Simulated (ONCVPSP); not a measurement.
# Pseudopotential generation for cadmium: ONCV, PBE, scalar-relativistic.

The input file (ONCVPSP 4.0.1):

```
# ATOM AND REFERENCE CONFIGURATION
# atsym  z   nc   nv     iexc    psfile
  Cd 48.00    8    2        4      upf
#
#   n    l    f
    1    0    2.00
    2    0    2.00
    2    1    6.00
    3    0    2.00
    3    1    6.00
    3    2   10.00
    4    0    2.00
    4    1    6.00
    4    2   10.00
    5    0    2.00
#
# PSEUDOPOTENTIAL AND OPTIMIZATION
# lmax
    3
#
#   l,   rc,      ep,       ncon, nbas, qcut
    0    2.05    0.00    5    9    4.00
    1    2.10    0.04    4    7    3.70
    2    1.50    0.00    5    9   10.40
    3    1.75    0.08    4    7    6.50
#
# LOCAL POTENTIAL
# lloc, lpopt,  rc(5),   dvloc0
    4    5    1.05    0.00
#
# VANDERBILT-KLEINMAN-BYLANDER PROJECTORs
# l, nproj, debl
    0    1    0.40
    1    2    3.70
    2    1    0.50
    3    2    0.80
#
# MODEL CORE CHARGE
# icmod, fcfact, rcfact
    2    0.35    1.05
#
# LOG DERIVATIVE ANALYSIS
# epsh1, epsh2, depsh
   -2.00    5.00    0.02
#
# OUTPUT GRID
# rlmax, drl
    6.00    0.01
#
# TEST CONFIGURATIONS
# ncnf
    4
# nvcnf
#   n    l    f
    2
    4    2   10.00
    5    0    1.00
#
    2
    4    2   10.00
    5    0    0.00
#
    2
    4    2    9.00
    5    0    0.00
#
    3
    4    2    9.00
    5    0    2.00
    5    1    1.00
#
```

Command:

```bash
oncvpsp.x < Cd.dat > Cd.out
```

The program printed (shortened: citation, most of the input echo, consistency checks and plot data are left out):

```
ONCVPSP  (Optimized Norm-Conservinng Vanderbilt PSeudopotential)
scalar-relativistic version 4.0.1

#   n    l    f        energy (Ha)
    1    0    2.00    -9.7480415E+02
    2    0    2.00    -1.4472074E+02
    2    1    6.00    -1.2985396E+02
    3    0    2.00    -2.6972884E+01
    3    1    6.00    -2.2096279E+01
    3    2   10.00    -1.4465898E+01
    4    0    2.00    -3.8924178E+00
    4    1    6.00    -2.4610094E+00
    4    2   10.00    -4.3118281E-01
    5    0    2.00    -2.0799133E-01

Reference configufation results
  iterations    25
  all-electron total energy (Ha)   -5.59465379D+03

Begin loop to  construct optimized pseudo wave functions
and semi-local pseudopoentials for all angular momenta

Calculating optimized projector #   1

 for l=   0

    Fraction of norm inside rc  0.226213
    Optimizing pswf for qcut=   4.00 a_B^-1,  ecut=   8.00 Ha
    Residual kinetic energy error=  4.69D-04 Ha

    Energy error per electron        Cutoff
         Ha          eV             Ha
         0.01000     0.27211        2.90
         0.00100     0.02721        4.85
         0.00010     0.00272       44.12
         0.00001     0.00027       54.59

   Wellstate for l =  1  n =  5
     eigenvalue =   0.0400
     asymptotic potential =   0.5400
     half-point radius =  5.1928

   Wellstate for l =  1  n =  7
     eigenvalue =   3.7400
     asymptotic potential =   4.2400
     half-point radius =  3.4530

Calculating optimized projector #   1

 for l=   1

    Fraction of norm inside rc  0.143869
    Optimizing pswf for qcut=   3.71 a_B^-1,  ecut=   6.86 Ha
    Residual kinetic energy error=  8.16D-04 Ha

    Energy error per electron        Cutoff
         Ha          eV             Ha
         0.01000     0.27211        1.02
         0.00100     0.02721        4.42
         0.00010     0.00272       30.05
         0.00001     0.00027       37.25

Calculating optimized projector #   2

 for l=   1

    Fraction of norm inside rc  0.142390
    Optimizing pswf for qcut=   3.71 a_B^-1,  ecut=   6.86 Ha
    Residual kinetic energy error=  9.11D-02 Ha

    Energy error per electron        Cutoff
         Ha          eV             Ha
         0.01000     0.27211       37.91
         0.00100     0.02721       46.66
         0.00010     0.00272       61.62
         0.00001     0.00027       92.29

Calculating optimized projector #   1

 for l=   2

    Fraction of norm inside rc  0.713847
    Optimizing pswf for qcut=  10.39 a_B^-1,  ecut=  53.94 Ha
    Residual kinetic energy error=  4.12D-07 Ha

    Energy error per electron        Cutoff
         Ha          eV             Ha
         0.01000     0.27211       28.49
         0.00100     0.02721       36.36
         0.00010     0.00272       42.76
         0.00001     0.00027       47.88

   Wellstate for l =  3  n =  4
     eigenvalue =   0.0800
     asymptotic potential =   0.5800
     half-point radius = 32.7759

   Wellstate for l =  3  n =  5
     eigenvalue =   0.8800
     asymptotic potential =   1.3800
     half-point radius =  6.8095

Calculating optimized projector #   1

 for l=   3

    Fraction of norm inside rc  0.000008
    Optimizing pswf for qcut=   6.51 a_B^-1,  ecut=  21.17 Ha
    Residual kinetic energy error=  2.85D-08 Ha

    Energy error per electron        Cutoff
         Ha          eV             Ha
         0.01000     0.27211        0.09
         0.00100     0.02721        0.26
         0.00010     0.00272        0.50
         0.00001     0.00027        2.57

Calculating optimized projector #   2

 for l=   3

    Fraction of norm inside rc  0.054299
    Optimizing pswf for qcut=   6.51 a_B^-1,  ecut=  21.17 Ha
    Residual kinetic energy error=  6.97D-04 Ha

    Energy error per electron        Cutoff
         Ha          eV             Ha
         0.01000     0.27211       13.45
         0.00100     0.02721       20.23
         0.00010     0.00272       27.65
         0.00001     0.00027       55.99

Construct Vanderbilt / Kleinmman-Bylander projectors

B matrix Hermiticity error, ll=   1
   1   2   -1.8611E-04

  Orthonormal projector coefficients  1.0371E+01  1.5993E+00

B matrix Hermiticity error, ll=   3
   1   2    6.6741E-08

  Orthonormal projector coefficients -7.9556E+00 -3.7022E+00

Model core correction analysis
  based on d2Exc/dn_idn_j

d2excae - all-electron derivatives

   -1.965508D-02   -6.657861D-03
   -6.656819D-03   -2.731925D-02

d2excps - pseudofunction derivatives with no core correction

   -3.067320D-02   -7.480370D-03
   -7.479081D-03   -2.810340D-02

rms 2nd derivative error    5.553524E-03

amplitude prefactor, scale prefactor
    2.7910    1.5192

d2excps - pseudofunction derivatives with core correction

   -2.209724D-02   -7.011017D-03
   -7.009953D-03   -2.758414D-02

rms 2nd derivative error    1.253372E-03

Pseudoatom total energy  -47.028463

Diagnostic tests using Vanderbilt-Kleinman-Bylander pseudopotentials
  1 or more projectors used as specified by nproj input data

   l    rcore       rmatch      e in        delta e   norm test  slope test

   0   2.0531159   2.1154530  -0.2079913  -0.0000004   1.0000009   0.9999921

   1   2.1028360   2.1666826   0.0400000   0.0000027   0.9998716   0.9998716
   1   2.1028360   2.1666826   3.7400000   0.0000178   1.0002462   1.0002462

   2   1.5042447   1.5499168  -0.4311828  -0.0000047   0.9999979   1.0000117

   3   1.7573812   1.8107391   0.0800000   0.0000135   1.0000415   1.0000415
   3   1.7573812   1.8107391   0.8800000   0.0000183   1.0000866   1.0000866

 Testing for bound ghosts
   n   l    E NL Schr. Eq   E Basis Diag.   E Cutoff

       0                       -9.998592     61.68  WARNING - GHOST(-)
   1   0       -0.207992       -0.197831     61.68

   2   1       -0.043536        0.002020     49.59

   3   2       -0.431187       -0.429433    152.35

 Testing for highly-localized positive-energy ghosts
       l    <radius>/rc     E Basis Diag.   E Cutoff

       1        0.729553        0.454361     49.59  WARNING - GHOST(+)

Test configuration 0

   n   l     f        eae           eps        diff
   1   0  2.0000 -974.80415051
   2   0  2.0000 -144.72073712
   2   1  6.0000 -129.85395751
   3   0  2.0000  -26.97288408
   3   1  6.0000  -22.09627933
   3   2 10.0000  -14.46589821
   4   0  2.0000   -3.89241777
   4   1  6.0000   -2.46100938
   4   2 10.0000   -0.43118281   -0.43118749   -4.68D-06
   5   0  2.0000   -0.20799133   -0.20799170   -3.74D-07

    Total energies and differences
      AE_ref= -5.59465379D+03  AE_tst= -5.59465379D+03  dif=  0.00D+00
      PS_ref= -4.70284625D+01  PS_tst= -4.70284625D+01  dif=  1.28D-13
      PSP excitation error= -1.28D-13

Test configuration 1

   n   l     f        eae           eps        diff
   1   0  2.0000 -975.12921192
   2   0  2.0000 -145.04234602
   2   1  6.0000 -130.17575104
   3   0  2.0000  -27.29540877
   3   1  6.0000  -22.41879549
   3   2 10.0000  -14.78814194
   4   0  2.0000   -4.21716031
   4   1  6.0000   -2.78634523
   4   2 10.0000   -0.75373988   -0.75190880    1.83D-03
   5   0  1.0000   -0.47988107   -0.48006217   -1.81D-04

    Total energies and differences
      AE_ref= -5.59465379D+03  AE_tst= -5.59431303D+03  dif=  3.41D-01
      PS_ref= -4.70284625D+01  PS_tst= -4.66875823D+01  dif=  3.41D-01
      PSP excitation error= -1.17D-04

Test configuration 2

psatom: WARNING lschvkbb convergence error n,l,iter=   1   0  35
ea(ii),et,emin,emax -5.518156E-01 -5.654164E-01 -5.654164E-01 -5.654164E-01
run_config: WARNING for fully non-local PS atom, stg. 1
 WARNING no output for configuration 3

Test configuration 3

psatom: WARNING lschvkbb convergence error n,l,iter=   1   0  15
ea(ii),et,emin,emax -3.980095E-01 -4.190519E-01 -4.190519E-01 -4.190519E-01
run_config: WARNING for fully non-local PS atom, stg. 1
 WARNING no output for configuration 4

Test configuration 4

psatom: WARNING lschvkbb convergence error n,l,iter=   1   0  22
ea(ii),et,emin,emax -3.203223E-01 -3.281989E-01 -3.281989E-01 -3.281989E-01
run_config: WARNING for fully non-local PS atom, stg. 1
 WARNING no output for configuration 5
```

Note: ghosts flagged at negative energy: s at -272.1 eV; GHOST(+) flagged for p at 12.4 eV. A true bound ghost makes a file unfit for plane-wave use.

The run took about 4.3 s on one core of a shared server CPU.
